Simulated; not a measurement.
C8H24N4Ti, SMILES C[N](C)[Ti]([N](C)C)([N](C)C)[N](C)C, multiplicity 1. Heavy atoms are numbered as in [Ti:1]([N:2]([CH3:3])[CH3:4])([N:5]([CH3:6])[CH3:7])([N:8]([CH3:9])[CH3:10])[N:11]([CH3:12])[CH3:13].

All values below come from PBE-D3(BJ)/def2-SVP run with an electronic-structure code.

Bond lengths of the relaxed neutral molecule (Å): Ti1–N2 1.919, Ti1–N5 1.919, Ti1–N8 1.919, Ti1–N11 1.919, N2–C3 1.447, N2–C4 1.443, N5–C6 1.447, N5–C7 1.443, N8–C9 1.447, N8–C10 1.443, N11–C12 1.443, N11–C13 1.447.

How do the bond lengths change in the relaxed lowest triplet? (The exact figures need the calculation; the answer reports its results.)


```csv
bond,neutral (Å),triplet (Å)
Ti1–N2,1.919,1.985
Ti1–N5,1.919,1.985
Ti1–N8,1.919,1.985
Ti1–N11,1.919,1.985
N2–C3,1.447,1.443
N2–C4,1.443,1.436
N5–C6,1.447,1.436
N5–C7,1.443,1.443
N8–C9,1.447,1.443
N8–C10,1.443,1.436
N11–C12,1.443,1.443
N11–C13,1.447,1.436
```
